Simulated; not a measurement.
Correlation energies from several functionals, in hartree. Species: Bi73+ [Ne]; Pd [Kr] 4d10; Tm65+ [He] 2s2; Cu+ [Ar] 3d10; N4+ [He] 2s1. Method: non-relativistic Kohn-Sham, PBE, spin-polarised, spherical densities, point nucleus; computed with a radial shooting solver on a logarithmic mesh with Libxc functionals. Every spin shell is full or empty, so the densities are truly spherical. Functionals are evaluated on that one density, not self-consistently.

\begin{tabular}{lrrrrr}
functional & Bi73+ & Pd & Tm65+ & Cu+ & N4+ \\ \hline
PW92 & -1.4624 & -4.3417 & -0.56098 & -2.5138 & -0.21464 \\
VWN5 & -1.4657 & -4.3608 & -0.56243 & -2.5258 & -0.21566 \\
PZ & -1.4699 & -4.3395 & -0.56349 & -2.5092 & -0.21383 \\
PBE & -0.45050 & -2.4143 & -0.11297 & -1.3261 & -0.056983 \\
PBEsol & -0.54281 & -2.7350 & -0.14376 & -1.5187 & -0.073787 \\
LYP & -0.50147 & -2.3159 & -0.14390 & -1.3502 & -0.074537 \\
PW91 & -0.57936 & -2.6075 & -0.16349 & -1.4399 & -0.069551 \\
SCAN & -0.44367 & -2.4189 & -0.12354 & -1.3407 & -0.055993 \\
B95 & -0.79686 & -2.9222 & -0.24459 & -1.5851 & -0.077260 \\
\end{tabular}

Run times: 5 timed runs behind this took 0.12 to 0.31 s of wall time each (median 0.14 s), on one thread (processor not recorded).
